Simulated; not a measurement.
Input file for `OC1(F)C=C[Se]1`:

```yaml
crystal:
  periodic: [false, false, false]
  atoms:
    - {symbol: O, position_ang: [1.442989, -1.007837, -0.227150]}
    - {symbol: C, position_ang: [0.480296, -0.104505, -0.506207]}
    - {symbol: F, position_ang: [0.405797, 0.095029, -1.851796]}
    - {symbol: C, position_ang: [-0.829619, -0.384635, 0.161811]}
    - {symbol: C, position_ang: [-1.008483, 0.694202, 0.914702]}
    - {symbol: Se, position_ang: [0.551338, 1.704310, 0.485339]}
    - {symbol: H, position_ang: [2.272004, -0.732469, -0.635146]}
    - {symbol: H, position_ang: [-1.428596, -1.278965, 0.040305]}
    - {symbol: H, position_ang: [-1.797325, 0.968568, 1.601042]}
basis:
  gaussian: {orbitals: def2-TZVPP}
correlation: {method: ccsd_t}
output: {orbitals: {seedname: orbitals}}
```

```sh
$ dft run in.yaml --threads 4 --pin off --events-out ev --progress --plain --max-ram 10444MiB
```

Log, shortened:

```
Functional definition: HF
1568 factors; integrals over basis functions are off by at most 9.0e-4 eV
mean field evaluation 1: about -73182.0473 eV, gradient 4.2e1 eV
mean field evaluation 2: about -73182.4115 eV, gradient 4.2e1 eV
mean field evaluation 4: about -73186.2946 eV, gradient 4.2e0 eV
mean field evaluation 8: about -73186.3729 eV, gradient 4.2e-1 eV
mean field evaluation 16: about -73186.3746 eV, gradient 1.5e-6 eV
mean field -73186.37455841 eV, -2689.5496575152 hartree, gradient 1.5e-6 eV, S^2 0.000000; 0 other end points of the search recorded, 0 dependent functions left out; unrestricted orbitals would lower it
14 core orbitals not correlated: weight in the atoms' cores, before any rotation towards them, 1.000 or more for the frozen orbitals, at most 0.000 for the correlated occupied ones
reference -73186.37455841 eV, -2689.5496575152 hartree; 22, 22 occupied and 209, 209 virtual orbitals, 1568 factors
second order -33.46454013 eV of doubles, -0.00000000 eV of singles
cycle   1  -32.83567502 eV  change    6.3e-1 eV  update   1.3e-1
cycle   2  -33.66493613 eV  change   -8.3e-1 eV  update   4.0e-2
cycle   3  -33.84268131 eV  change   -1.8e-1 eV  update   2.0e-2
cycle   4  -33.82244030 eV  change    2.0e-2 eV  update   5.4e-3
cycle   5  -33.82073109 eV  change    1.7e-3 eV  update   2.8e-3
cycle   6  -33.82319050 eV  change   -2.5e-3 eV  update   9.5e-4
cycle   7  -33.82277403 eV  change    4.2e-4 eV  update   4.6e-4
cycle   8  -33.82242517 eV  change    3.5e-4 eV  update   1.9e-4
cycle   9  -33.82249004 eV  change   -6.5e-5 eV  update   7.6e-5
cycle  10  -33.82249724 eV  change   -7.2e-6 eV  update   3.6e-5
perturbative correction -1.48269430 eV, -0.0544880105 hartree
Total energy: -73221.67974995 eV, -2690.8470993736 hartree
```

Run time 78 s (4 threads of an AMD EPYC 9R45 on a shared host); peak host memory 5.6 GiB.

The correlation energy is -35.305 eV, 4.2 % of it from (T); the T1 diagnostic reads 0.0123.
